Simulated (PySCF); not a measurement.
Here is a job for PySCF.
```python
from pyscf import gto, scf, dft

mol = gto.M(
    atom='''
F    -0.60879721    1.07665952    0.03086995
C    -0.00000000    0.00000000    0.00000000
F    -0.62832655   -1.06492312   -0.04390022
F     1.23712376   -0.01173641    0.01303027
''',
    basis='6-31g**',
    charge=1,
    verbose=4,
)

mf = dft.RKS(mol)
mf.xc = 'pbe'
mf = mf.density_fit(auxbasis='def2-universal-jkfit')
mf.kernel()
```

Task: Predict the number of basis functions from DF-PBE/6-31G** in PySCF.

Result: 56

Task: Give the HOMO-LUMO gap at the level DF-PBE/6-31G**.

Result: 7.70 eV
